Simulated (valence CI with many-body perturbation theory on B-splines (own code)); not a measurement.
The numbers below are computed, except where a source is named.
## Cn7+: magnetic and hyperfine properties of the levels

Method: configuration interaction combined with many-body perturbation theory (CI+MBPT): five valence electrons over a frozen Dirac-Fock core [Rn] 5f14, a basis of 7 s, 7 p, 8 d, 6 f, 4 g, 1 h functions for each j, with the one-electron correlation potential Σ1 (screened to all orders), the two-electron term Σ2, the three-electron term Σ3, Breit, model QED; selected single and double excitations, second order for the rest, scaled by the run's own slope (own B-spline code, finite nucleus).

No measured spectrum was set against this ion. As an estimate, terms of the open shell hold to 2 to 4 % of their energy, and close levels can change places; different configurations can be misplaced against each other by 1,000 to 8,000 cm⁻¹. Core correlation moves these levels by up to 12000 cm⁻¹, and in measured spectra 5 to 20 % of such shifts remained as error; rates that hang on mixing are uncertain with them. Among the levels kept, up to 930 cm⁻¹ of a level comes from second order outside the variational space, and about a tenth of that is noise between levels of different J, which matters for small intervals. Only levels of the ground parity were solved; by the run's estimate the other parity begins above the list, which can be wrong where configurations are misplaced. The start configuration was taken from a lighter ion of the sequence.

A/g_I is the dipole constant over the nuclear g factor μ/I (μ in nuclear magnetons, uniformly magnetised nucleus), B/Q the quadrupole constant per barn. Both hold the static response of the core; the bare values leave it out. Large factors of s and p1/2 electrons are usually good to 5 to 10 %; those of open d and f shells near neutrality can be off by tens of per cent, and small factors of p3/2, d and f electrons come from cancelling terms and can be off by a factor of two or in sign, in half-filled shells by more. B is blank for J = 1/2, where it vanishes, and for nearly pure S terms. Energies count from the lowest level.

Levels are named by their leading jj configuration (3d3/2^4 stands for four electrons in 3d with j = 3/2), which in mixed levels can hold well under half, so a name can repeat and another be missing. Letters in brackets count levels of one name in rising energy.

| Level | E (cm⁻¹) | g | A/g_I (MHz) | A/g_I bare | B/Q (MHz/b) | B/Q bare |
| --- | --- | --- | --- | --- | --- | --- |
| (6d3/2^4 6d5/2) J=5/2 | 0.0 | 1.442 | -3960 | 1300 | 2930 | 1850 |
| (6d3/2^3 6d5/2^2) J=5/2 [a] | 23527 | 1.305 | -1760 | 530 | 1480 | 963 |
| (6d3/2^3 6d5/2^2) J=7/2 [a] | 35042 | 1.165 | -145 | 1690 | 4370 | 3680 |
| (6d3/2^3 6d5/2^2) J=3/2 [a] | 35576 | 1.230 | -583 | 3270 | 3170 | 2590 |
| (6d3/2^3 6d5/2^2) J=11/2 | 38349 | 1.132 | -127 | 2390 | -718 | -1260 |
| (6d3/2^3 6d5/2^2) J=9/2 | 41069 | 1.151 | -305 | 2040 | 3980 | 3200 |
| (6d3/2^3 6d5/2^2) J=1/2 | 41414 | 1.856 | 29700 | 31900 |  |  |
| (6d3/2^3 6d5/2^2) J=5/2 [b] | 41719 | 1.157 | -1190 | 1410 | 207 | 396 |
| (6d3/2^3 6d5/2^2) J=7/2 [b] | 48024 | 1.088 | -256 | 2090 | -4200 | -3620 |
| (6d3/2^3 6d5/2^2) J=3/2 [b] | 57650 | 0.801 | 1960 | 3040 | -3740 | -3160 |
| (6d3/2^2 6d5/2^3) J=5/2 [a] | 58310 | 1.265 | -627 | 818 | 248 | 10.4 |
| (6d3/2^2 6d5/2^3) J=7/2 [a] | 64828 | 1.221 | -776 | 1620 | -9.24 | 64.5 |
| (6d3/2^4 7s) J=1/2 | 64970 | 1.848 | 142000 | 135000 |  |  |
| (6d3/2^2 6d5/2^3) J=11/2 | 67744 | 1.082 | 824 | 2440 | 75.0 | -58.5 |
| (6d3/2^2 6d5/2^3) J=9/2 [a] | 68181 | 1.151 | 1080 | 3000 | -655 | -518 |
| (6d3/2^2 6d5/2^3) J=1/2 [a] | 69455 | 1.328 | 79100 | 77600 |  |  |
| (6d3/2^2 6d5/2^3) J=3/2 [a] | 71240 | 1.172 | 1910 | 3790 | 177 | 32.3 |
| (6d3/2^2 6d5/2^3) J=5/2 [b] | 72346 | 0.993 | 1130 | 2280 | -597 | -407 |
| (6d3/2^2 6d5/2^3) J=13/2 | 73746 | 1.076 | 639 | 2540 | -29.1 | -110 |
| (6d3/2^2 6d5/2^3) J=7/2 [b] | 79122 | 1.009 | 1550 | 3420 | 623 | 595 |
| (6d3/2^2 6d5/2^3) J=9/2 [b] | 80055 | 1.114 | 580 | 2540 | 393 | 435 |
| (6d3/2^2 6d5/2^3) J=5/2 [c] | 80783 | 1.050 | 3060 | 4430 | 585 | 401 |
| (6d3/2^2 6d5/2^3) J=3/2 [b] | 83942 | 0.862 | 5810 | 6380 | 395 | 338 |
| (6d3/2^2 6d5/2^3) J=1/2 [b] | 85550 | 1.808 | -3790 | 2290 |  |  |
| (6d3/2^2 6d5/2^3) J=7/2 [c] | 86837 | 1.047 | 300 | 2420 | -1160 | -883 |
| (6d3/2^3 6d5/2 7s) J=3/2 [a] | 87200 | 1.756 | 68200 | 65500 | 1130 | 852 |
| (6d3/2^2 6d5/2^3) J=9/2 [c] | 94536 | 1.113 | 3690 | 5320 | 1670 | 1630 |
| (6d3/2^3 6d5/2 7s) J=5/2 [a] | 96791 | 1.437 | 29700 | 30000 | 1890 | 1420 |
| (6d3/2 6d5/2^4) J=5/2 [a] | 100410 | 1.348 | 11500 | 13200 | 145 | 108 |
| (6d3/2^3 6d5/2 7s) J=7/2 [a] | 102300 | 1.303 | 20700 | 21800 | 2720 | 1710 |
| (6d3/2^3 6d5/2 7s) J=1/2 | 103640 | 1.240 | -28800 | -27300 |  |  |
| (6d3/2^2 6d5/2^3) J=3/2 [c] | 103990 | 1.107 | -6660 | -4540 | -1570 | -1230 |
| (6d3/2^3 6d5/2 7s) J=9/2 | 104090 | 1.268 | 27800 | 28300 | -749 | -1500 |
| (6d3/2 6d5/2^4) J=7/2 [a] | 107270 | 1.187 | 605 | 2770 | -4770 | -4090 |
| (6d3/2^2 6d5/2^3) J=5/2 [d] | 107470 | 1.120 | -707 | 684 | 1300 | 1390 |
| (6d3/2 6d5/2^4) J=3/2 | 109310 | 1.006 | -433 | 644 | -3230 | -2760 |
| (6d3/2 6d5/2^4) J=11/2 | 111320 | 1.072 | 1110 | 2740 | 687 | 1210 |
| (6d3/2^3 6d5/2 7s) J=7/2 [b] | 111620 | 0.995 | -10900 | -8460 | -532 | -785 |
| (6d3/2 6d5/2^4) J=9/2 | 115460 | 1.115 | 2870 | 4390 | -4950 | -4150 |
| (6d3/2^3 6d5/2 7s) J=3/2 [b] | 115570 | 1.000 | -27400 | -23700 | 1760 | 1670 |

Timing: the run behind this took 11 min on one thread of Intel Xeon at 2.3 GHz. The host was shared with other jobs, which can slow a run.
